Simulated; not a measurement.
`CBB(C)F` → `BB(C)F` + `[CH2]` (triplet)  (formal loss of a carbene)

Computed with an electronic-structure code on PBE0-D4/def2-TZVP structures; ΔE is electronic, products minus reactants. CBS: MP2 limit from def2 TZ/QZ plus the TZ coupled-cluster correction, frozen cores. This one scheme is used for every species. DFT in def2-TZVPP. B3LYP here is the variant with VWN-RPA as its local correlation; programs differ in this. Triplets are unrestricted, without spin–orbit coupling. Each species was taken in one conformer, which may not be the lowest.

**Question.** Is it downhill or uphill in electronic energy at CCSD(T)/CBS, and by how much? (Best estimate.)

**Answer.** The program gave: Uphill: ΔE = +482.8 kJ/mol.

**Question.** What do these levels give: PBE0-D4, ωB97M-V, r2SCAN, B3LYP, CCSD(T)/def2-TZVPP, CCSD/CBS(def2)? (Estimate.)

**Answer.** Computed: PBE0-D4 484.2, ωB97M-V 487.2, r2SCAN 463.4, B3LYP 468.6, CCSD(T)/def2-TZVPP 470.7, CCSD/CBS(def2) 471.2 kJ/mol.

Largest T1 diagnostic among the species: 0.012.

From PBE to PBE0 (25 % exact exchange), in def2-TZVPP and without D4, ΔE moves by −9.4 kJ/mol. In def2-TZVPP, CCSD(T) changes the Hartree–Fock value by +140.4 kJ/mol (the triples alone add +11.6 kJ/mol) and MP2 changes it by +153.7 kJ/mol. The D4 term adds +8.2 kJ/mol with B3LYP and +4.6 kJ/mol with PBE0; it sums over pairs of atoms, weighted by their polarisabilities, and B3LYP, whose exchange is more repulsive, gets the larger term.

Wall times of runs on species here (3 to 12 atoms): PBE0-D4/def2-TZVPP single point (3 runs), 0.5 to 2 s each; wB97M-V/def2-TZVPP single point (3 runs), 1.6 to 7.5 s each; PBE0-D4/def2-TZVP relaxation (3 runs), 2.4 to 35 s each; CCSD(T)/def2-TZVPP single point (3 runs), 1 s to 1.8 min each. They ran on 2 to 4 threads of various AMD EPYC and Arm Neoverse processors. The hosts were shared, so the times are rough. The program was a development build.
